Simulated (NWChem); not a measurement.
System: BNH$_{6}$O$_{2}$; SMILES of its parts N.OBO

```xyz
10

B      0.0728    -0.1548    -0.5370
H      0.0480     0.0556    -1.7569
O      1.3379    -0.5433    -0.0109
H      1.2012    -1.3191     0.5403
O     -1.0369    -0.8749    -0.0012
H     -1.5861    -1.2239    -0.7047
N     -0.1067     1.4229     0.0977
H     -0.9285     1.9035    -0.2673
H      0.7260     1.9726    -0.1132
H     -0.1926     1.3471     1.1127
```
Atoms are numbered in this order, from 1.

Program: NWChem. Pople sets run with spherical d functions. The geometry was optimised at PBE0/def2-SVP. Core excitations by TDA in a window of 1s orbitals, non-relativistic and unshifted: absolute energies depend strongly on the exact-exchange share.

For level N K edge, PBE0/6-311G**:

```yaml
first 1s excitation (eV): 391.4
dipole_oscillator_strength_of_the_first: 0.0101
first state with f > 0.002 (eV): 391.4
dipole_oscillator_strength_of_that_state: 0.0101
```

### Question
Estimate the same quantities for level N K edge, BHandHLYP/6-311G**.

### Answer
The first 1s excitation (eV) is 400.6 and the dipole oscillator strength of the first is 0.0161. The first state with f > 0.002 (eV) is 400.6 and the dipole oscillator strength of that state is 0.0161.
